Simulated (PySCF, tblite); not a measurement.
Isomers of C4H8NSi (doublet state). Computed with GFN2-xTB (tblite): harmonic, unscaled wavenumbers at the GFN2-xTB geometry, gas phase. The method is semi-empirical: single wavenumbers can be off by several per cent or more. Modes of hydrogen on silicon can be 10 to 20 % off. One conformer each. Open shells enter through the occupations alone, without spin polarisation, and single modes of such species can be off by tens of per cent.

Electronic energies: B3LYP/pcH-1 single points on the GFN2-xTB geometries (PySCF, gas phase).

```
               SMILES  electronic energy, lowest = 0 (kcal/mol)
   N[Si@@H]1C=C[CH]C1                                       0.0
   [H]/N=C\C1C[SiH]C1                                      46.6
[H]/N=C/[C]1C[SiH2]C1                                      39.6
[H]/N=[C]\C1C[SiH2]C1                                      57.3
   N[Si@@H]1[CH]CC=C1                                      13.1
```

Q: How do GFN2-xTB zero-point energies change the relative energies?

A: 
| SMILES | ZPE (kcal/mol) | of it from modes above 1550 cm⁻¹ | electronic (kcal/mol) | with ZPE, lowest = 0 (kcal/mol) | lowest mode (cm⁻¹) | rings |
| --- | --- | --- | --- | --- | --- | --- |
| N[Si@@H]1C=C[CH]C1 | 67.3 | 34.8 | 0.0 | 0.0 | 81 | 1 |
| N[Si@@H]1[CH]CC=C1 | 66.9 | 36.8 | 13.1 | 12.7 | 115 | 1 |
| [H]/N=C/[C]1C[SiH2]C1 | 65.4 | 32.3 | 39.6 | 37.7 | 57 | 1 |
| [H]/N=C\C1C[SiH]C1 | 68.9 | 35.9 | 46.6 | 48.2 | 52 | 1 |
| [H]/N=[C]\C1C[SiH2]C1 | 65.4 | 35.0 | 57.3 | 55.4 | 53 | 1 |

The zero-point energies span 3.5 kcal/mol, from `[H]/N=[C]\C1C[SiH2]C1` to `[H]/N=C\C1C[SiH]C1`. The order is unchanged.

Q: And how do the electronic energies of GFN2-xTB itself compare?

A: `N[Si@@H]1C=C[CH]C1` 0.0; `N[Si@@H]1[CH]CC=C1` 16.4; `[H]/N=C/[C]1C[SiH2]C1` 24.0; `[H]/N=C\C1C[SiH]C1` 29.0; `[H]/N=[C]\C1C[SiH2]C1` 38.3 kcal/mol, lowest = 0. Against the energies above, taken from the same isomer `N[Si@@H]1C=C[CH]C1`, the largest difference is 19.0 kcal/mol.

Q: What do entropy and thermal enthalpy add at 298.15 K and 1 bar (rigid rotor, harmonic oscillator, one conformer each)?

A: 
```
               SMILES  point group  symmetry number  S (cal/(mol K))  H − H(0) (kcal/mol)  ZPE + H − H(0) − TS (kcal/mol)
   N[Si@@H]1C=C[CH]C1           C1                1             84.4                 5.25                            47.4
   N[Si@@H]1[CH]CC=C1           C1                1             84.4                 5.31                            47.1
[H]/N=C/[C]1C[SiH2]C1           C1                1             84.4                 5.17                            45.4
   [H]/N=C\C1C[SiH]C1           Cs                1             84.9                 5.00                            48.6
[H]/N=[C]\C1C[SiH2]C1           C1                1             85.8                 5.27                            45.1
```

S holds R ln(2S + 1) for the spin.

Wall-clock times with 14 atoms in the input: PySCF (5 runs), 26 to 94 s each. They ran on one thread of various AMD EPYC and Arm Neoverse processors. The hosts were shared with other jobs.
